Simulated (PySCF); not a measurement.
**Deuteron quadrupole couplings in Mo(NHMe2)(CO)5**

Compound: Mo(NHMe2)(CO)5, C7H7MoNO5 (singlet state).
Cartesian coordinates in Å at the PBE0-D3(BJ)/def2-SVP level; atoms count from 1:
```
atom  x, y, z in Å
Mo1    0.135    0.160   -1.111
N2     0.129    0.136    1.231
C3     0.618   -1.106    1.828
C4    -1.134    0.558    1.837
H5     0.818    0.861    1.430
H6     1.602   -1.359    1.411
H7    -0.076   -1.924    1.587
H8     0.699   -1.031    2.928
H9    -1.057    0.638    2.937
H10   -1.439    1.530    1.427
H11   -1.916   -0.175    1.597
C12    0.192    0.230   -3.085
O13    0.228    0.274   -4.235
C14    2.175    0.182   -1.106
O15    3.321    0.188   -1.157
C16   -1.902    0.115   -1.235
O17   -3.041    0.087   -1.362
C18    0.088    2.199   -1.091
O19    0.055    3.345   -1.132
C20    0.156   -1.878   -1.246
O21    0.162   -3.016   -1.380
```

Level: PBE0/pcSseg-1 (def2-TZVP on Mo) (PySCF, non-relativistic but for the core potentials past Kr); Q(2H) = 0.00286 b; rigid geometry, the same for H and D, with no vibrational averaging.

Question: Rank these positions by the coupling χzz of a deuteron there, largest first.
A. H8 (hydrogen on carbon)
B. H7 (hydrogen on carbon)
C. H5 (hydrogen on nitrogen)

Answer: C (249 kHz), B (192 kHz), A (186 kHz).

Tabulate Vzz, the asymmetry η and χzz = 234.96 MHz × Q × Vzz for every hydrogen position.

```tsv
atom	bonded to	bond length (Å)	Vzz (au)	η	χzz (kHz)
H5	N2	1.020	0.3704	0.12	249
H6	C3	1.098	0.2884	0.06	194
H7	C3	1.099	0.2860	0.06	192
H8	C3	1.105	0.2774	0.07	186
H9	C4	1.105	0.2773	0.07	186
H10	C4	1.098	0.2885	0.06	194
H11	C4	1.099	0.2859	0.06	192
```

Average by the element that carries the hydrogen.

on N: 249 kHz over 1 position, mean bond length 1.020 Å; on C: 191 kHz over 6 positions, mean bond length 1.101 Å.

Geometry: PBE0-D3(BJ)/def2-SVP; no solvent, vibrations or thermal averaging. Atoms past krypton carry effective core potentials; spin–orbit coupling is left out. The small basis limits the accuracy of the gradients.

Timing: the PBE0/pcSseg-1 Mo:def2-TZVP NMR shielding run behind this (21 atoms in its input) took 61 s of wall time on 2 threads of Intel Xeon 6975P-C, with a peak memory of 2.5 GiB. The host was shared with other jobs.
